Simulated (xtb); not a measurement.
xtb input (GFN2-xTB):

```bash
xtb mol.xyz --gfn 2 --sp --chrg -1 --uhf 0
```
mol.xyz:
```
14

C     -1.18634963    -0.55694827    -1.59475300
Si     0.08327344    -0.19009890    -0.22229287
C      1.72585008     0.17917329    -1.12521945
P      0.07795032    -1.76938854     1.25962988
P     -0.50140573     2.00505893     0.36063433
H     -1.19840172     0.23073946    -2.35306589
H     -2.19160815    -0.64621521    -1.17646991
H     -0.94209445    -1.50518365    -2.08094793
H      2.06641794    -0.72386387    -1.63834966
H      2.49859971     0.45950444    -0.40503832
H      1.62728004     0.98775716    -1.85729650
H      1.16490865    -1.17802611     1.97863299
H     -1.53895534     1.64928482     1.26165873
H      0.46285369     2.11898182     1.39884815
```

Output:

```
           -------------------------------------------------
          |                Calculation Setup                |
           -------------------------------------------------

           -------------------------------------------------
          |                 G F N 2 - x T B                 |
           -------------------------------------------------

        Reference                      10.1021/acs.jctc.8b01176
      * Hamiltonian:
        H0-scaling (s, p, d)           1.850000    2.230000    2.230000
        zeta-weighting                 0.500000
      * Dispersion:
        s8                             2.700000
        a1                             0.520000
        a2                             5.000000
        s9                             5.000000
      * Repulsion:
        kExp                           1.500000    1.000000
        rExp                           1.000000
      * Coulomb:
        alpha                          2.000000
        third order                    shell-resolved
        anisotropic                    true
        a3                             3.000000
        a5                             4.000000
        cn-shift                       1.200000
        cn-exp                         4.000000
        max-rad                        5.000000

          ...................................................
          :                      SETUP                      :
          :.................................................:
          :  # basis functions                  47          :
          :  # atomic orbitals                  44          :
          :  # shells                           22          :
          :  # electrons                        32          :
          :  max. iterations                   250          :
          :  Hamiltonian                  GFN2-xTB          :
          :  restarted?                      false          :
          :  GBSA solvation                  false          :
          :  PC potential                    false          :
          :  electronic temp.          300.0000000     K    :
          :  accuracy                    1.0000000          :
          :  -> integral cutoff          0.2500000E+02      :
          :  -> integral neglect         0.1000000E-07      :
          :  -> SCF convergence          0.1000000E-05 Eh   :
          :  -> wf. convergence          0.1000000E-03 e    :
          :  Broyden damping             0.4000000          :
          :  net charge                         -1          :
          :  unpaired electrons                  0          :
          ...................................................

 iter      E             dE          RMSdq      gap      omega  full diag
   1    -15.7097851 -0.157098E+02  0.602E+00    3.13       0.0  T
   2    -15.9166579 -0.206873E+00  0.451E+00    2.65       1.0  T
   3    -15.9727332 -0.560754E-01  0.280E+00    2.72       1.0  T
   4    -15.9536616  0.190716E-01  0.269E+00    2.46       1.0  T
   5    -15.9757898 -0.221281E-01  0.130E+00    2.35       1.0  T
   6    -15.9778333 -0.204355E-02  0.541E-01    2.46       1.0  T
   7    -15.9778534 -0.200784E-04  0.220E-01    2.49       1.0  T
   8    -15.9779109 -0.575009E-04  0.577E-02    2.51       1.0  T
   9    -15.9779156 -0.471996E-05  0.312E-02    2.50       1.0  T
  10    -15.9779146  0.102895E-05  0.184E-02    2.50       1.5  T
  11    -15.9779158 -0.123159E-05  0.878E-03    2.50       3.0  T
  12    -15.9779159 -0.309896E-07  0.428E-03    2.50       6.2  T
  13    -15.9779159 -0.797892E-08  0.102E-03    2.50      26.2  T
  14    -15.9779159 -0.938128E-09  0.458E-04    2.50      58.4  T
  15    -15.9779159 -0.475620E-10  0.147E-04    2.50     182.0  T

   *** convergence criteria satisfied after 15 iterations ***

         #    Occupation            Energy/Eh            Energy/eV
      -------------------------------------------------------------
         1        2.0000           -0.5641755             -15.3520
       ...           ...                  ...                  ...
        10        2.0000           -0.3132460              -8.5239
        11        2.0000           -0.2805430              -7.6340
        12        2.0000           -0.2609969              -7.1021
        13        2.0000           -0.2453553              -6.6765
        14        2.0000           -0.2261484              -6.1538
        15        2.0000           -0.2039287              -5.5492
        16        2.0000           -0.1521124              -4.1392 (HOMO)
        17                         -0.0601727              -1.6374 (LUMO)
        18                         -0.0542456              -1.4761
        19                         -0.0095364              -0.2595
        20                          0.0226850               0.6173
        21                          0.0326842               0.8894
       ...                                ...                  ...
        44                          1.4088671              38.3372
      -------------------------------------------------------------
                  HL-Gap            0.0919397 Eh            2.5018 eV
             Fermi-level           -0.1061426 Eh           -2.8883 eV

 SCC (total)                   0 d,  0 h,  0 min,  0.010 sec
 SCC setup                      ...        0 min,  0.000 sec (  1.186%)
 Dispersion                     ...        0 min,  0.000 sec (  0.758%)
 classical contributions        ...        0 min,  0.000 sec (  0.161%)
 integral evaluation            ...        0 min,  0.002 sec ( 15.903%)
 iterations                     ...        0 min,  0.005 sec ( 56.402%)
 molecular gradient             ...        0 min,  0.002 sec ( 24.946%)
 printout                       ...        0 min,  0.000 sec (  0.588%)

         :::::::::::::::::::::::::::::::::::::::::::::::::::::
         ::                     SUMMARY                     ::
         :::::::::::::::::::::::::::::::::::::::::::::::::::::
         :: total energy             -15.818858409916 Eh    ::
         :: gradient norm              0.041444287077 Eh/a0 ::
         :: HOMO-LUMO gap              2.501806353513 eV    ::
         ::.................................................::
         :: SCC energy               -15.977862388693 Eh    ::
         :: -> isotropic ES            0.107457807234 Eh    ::
         :: -> anisotropic ES          0.014668110725 Eh    ::
         :: -> anisotropic XC          0.003798754872 Eh    ::
         :: -> dispersion             -0.012270596360 Eh    ::
         :: repulsion energy           0.159003978777 Eh    ::
         :: add. restraining           0.000000000000 Eh    ::
         :: total charge              -1.000000000000 e     ::
         :::::::::::::::::::::::::::::::::::::::::::::::::::::

           -------------------------------------------------
          |                Property Printout                |
           -------------------------------------------------

    * Orbital Energies and Occupations

         #    Occupation            Energy/Eh            Energy/eV
      -------------------------------------------------------------
         1        2.0000           -0.5641755             -15.3520
       ...           ...                  ...                  ...
         4        2.0000           -0.4338297             -11.8051
         5        2.0000           -0.3833581             -10.4317
         6        2.0000           -0.3362410              -9.1496
         7        2.0000           -0.3357034              -9.1350
         8        2.0000           -0.3300789              -8.9819
         9        2.0000           -0.3286480              -8.9430
        10        2.0000           -0.3132460              -8.5239
        11        2.0000           -0.2805430              -7.6340
        12        2.0000           -0.2609969              -7.1021
        13        2.0000           -0.2453553              -6.6765
        14        2.0000           -0.2261484              -6.1538
        15        2.0000           -0.2039287              -5.5492
        16        2.0000           -0.1521124              -4.1392 (HOMO)
        17                         -0.0601727              -1.6374 (LUMO)
        18                         -0.0542456              -1.4761
        19                         -0.0095364              -0.2595
        20                          0.0226850               0.6173
        21                          0.0326842               0.8894
        22                          0.0422760               1.1504
        23                          0.1058357               2.8799
        24                          0.1107630               3.0140
        25                          0.1170092               3.1840
        26                          0.1400162               3.8100
        27                          0.1704623               4.6385
       ...                                ...                  ...
        44                          1.4088671              38.3372
      -------------------------------------------------------------
                  HL-Gap            0.0919397 Eh            2.5018 eV
             Fermi-level           -0.1061426 Eh           -2.8883 eV

     #   Z          covCN         q      C6AA      α(0)
     1   6 C        3.647    -0.167    24.122     7.058
     2  14 Si       3.592     0.471    98.944    19.112
     3   6 C        3.646    -0.167    24.130     7.060
     4  15 P        1.909    -0.674   217.578    27.866
     5  15 P        2.863    -0.415   180.288    24.130
     6   1 H        0.924    -0.007     3.183     2.790
     7   1 H        0.924    -0.010     3.247     2.818
     8   1 H        0.924    -0.015     3.334     2.855
     9   1 H        0.924    -0.006     3.161     2.780
    10   1 H        0.924    -0.009     3.212     2.803
    11   1 H        0.924     0.005     2.978     2.698
    12   1 H        0.975    -0.003     3.105     2.754
    13   1 H        0.976     0.006     2.942     2.680
    14   1 H        0.975    -0.009     3.203     2.797

 Mol. C6AA /au·bohr⁶  :       4042.028345
 Mol. C8AA /au·bohr⁸  :     160182.791119
 Mol. α(0) /au        :        110.200215

Wiberg/Mayer (AO) data.
largest (>0.10) Wiberg bond orders for each atom

 ---------------------------------------------------------------------------
     #   Z sym  total        # sym  WBO       # sym  WBO       # sym  WBO
 ---------------------------------------------------------------------------
     1   6 C    3.966 --     8 H    1.006     7 H    1.003     6 H    0.999
                             2 Si   0.829
     2  14 Si   3.800 --     4 P    1.374     1 C    0.829     3 C    0.829
                             5 P    0.762
     3   6 C    3.969 --     9 H    1.001    10 H    1.000    11 H    0.991
                             2 Si   0.829
     4  15 P    2.549 --     2 Si   1.374    12 H    0.958     5 P    0.103
     5  15 P    2.964 --    14 H    0.989    13 H    0.987     2 Si   0.762
                             4 P    0.103
     6   1 H    1.000 --     1 C    0.999
     7   1 H    1.000 --     1 C    1.003
     8   1 H    1.000 --     1 C    1.006
     9   1 H    1.000 --     3 C    1.001
    10   1 H    1.000 --     3 C    1.000
    11   1 H    1.000 --     3 C    0.991
    12   1 H    1.000 --     4 P    0.958
    13   1 H    1.000 --     5 P    0.987
    14   1 H    1.000 --     5 P    0.989
 ---------------------------------------------------------------------------

Topologies differ in total number of bonds
Writing topology from bond orders to xtbtopo.mol

molecular dipole:
                 x           y           z       tot (Debye)
 q only:        0.202       0.687      -1.127
   full:        0.347       1.141      -1.484       4.839
molecular quadrupole (traceless):
                xx          xy          yy          xz          yz          zz
Note: The following floating-point exceptions are signalling: IEEE_UNDERFLOW_FLAG IEEE_DENORMAL
normal termination of xtb
 q only:        6.829       1.570      -8.799      -0.423       5.563       1.970
  q+dip:        9.541       2.303     -13.743      -0.087       8.518       4.201
   full:       10.998       2.832     -15.252       0.907      10.136       4.254

           -------------------------------------------------
          | TOTAL ENERGY              -15.818858409916 Eh   |
          | GRADIENT NORM               0.041444287077 Eh/α |
          | HOMO-LUMO GAP               2.501806353513 eV   |
           -------------------------------------------------

------------------------------------------------------------------------
------------------------------------------------------------------------
 total:
 SCF:
```
